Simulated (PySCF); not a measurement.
# MdH3, singlet: molecular constants

Method: PBE0/[Md Stuttgart RSC 1997 with ECP60, H def2-TZVP], scalar-relativistic core potentials, density fitting, no spin–orbit coupling, PySCF.

The structure is a saddle point with 1 imaginary mode.

Coordinates in bohr (charge 0 multiplicity 1):
```
Md   -0.0028    0.0000   -0.0201
H     3.0458    0.0000    1.9299
H    -1.0839    3.0447    1.8389
H    -1.0839   -3.0448    1.8389
```

| Item | Value |
| --- | --- |
| Point group | Cs |
| Bond lengths | Md–H 1.915 Å, Md–H 1.973 Å (×2) |
| Bond angles | H–Md–H 88.6° (×2), H–Md–H 109.5° |
| Principal quadrupole moments (Buckingham, traceless) about the centre of mass | -6.46, 2.61, 3.85 D Å |
| Rotational constants | 2.688, 2.158, 1.889 cm⁻¹ |
| Lowest empty level | -3.92 eV |
| Highest occupied level | -6.18 eV |
| Zero-point energy (real modes) | 29.9 kJ/mol |
| Principal polarisabilities | 39.2, 55.5, 84.2 bohr³ |
| Dipole moment | 5.76 D |

Harmonic modes (masses in u: Md 258.098, H 1.008):
```json
{"symmetry": "a''", "ω (cm⁻¹)": "242i", "IR (km/mol)": "–", "type": "bend"}
{"symmetry": "a'", "ω (cm⁻¹)": "310", "IR (km/mol)": "143", "type": "bend"}
{"symmetry": "a'", "ω (cm⁻¹)": "657", "IR (km/mol)": "53.2", "type": "bend"}
{"symmetry": "a''", "ω (cm⁻¹)": "1325", "IR (km/mol)": "739", "type": "stretch"}
{"symmetry": "a'", "ω (cm⁻¹)": "1333", "IR (km/mol)": "280", "type": "stretch"}
{"symmetry": "a'", "ω (cm⁻¹)": "1371", "IR (km/mol)": "165", "type": "stretch"}
```

Charges (e):
| atom | Mulliken | Löwdin | polar tensor | Mayer order to Md1 |
| --- | --- | --- | --- | --- |
| Md1 | 0.93 | 0.70 | 1.15 | – |
| H2 | -0.23 | -0.16 | -0.23 | 0.94 |
| H3,4 | -0.35 | -0.27 | -0.46 | 0.81 |

Mulliken populations on Md1 (electrons outside its core potential): s 4.76, p 12.06, d 10.60, f 12.65.

Outer orbital energies (eV). occupied: -8.71, -8.69, -8.49, -8.24, -8.23, -7.57, -7.20, -6.18; empty: -3.92, -1.09, -0.04, -0.03.

Stability towards spin polarisation was not tested. This need not be the most stable arrangement of these atoms. At this level a singlet minimum of Cs symmetry lies 31 kJ/mol below this structure. No spin–orbit coupling is included, which matters more the heavier the element.

The final relaxation and frequency run took roughly 3 core-minutes on a shared host.

Hardware for the timed runs behind this: 2 to 4 threads of Intel Xeon Platinum 8488C (Sapphire Rapids), where recorded. Some machines were shared with other jobs.
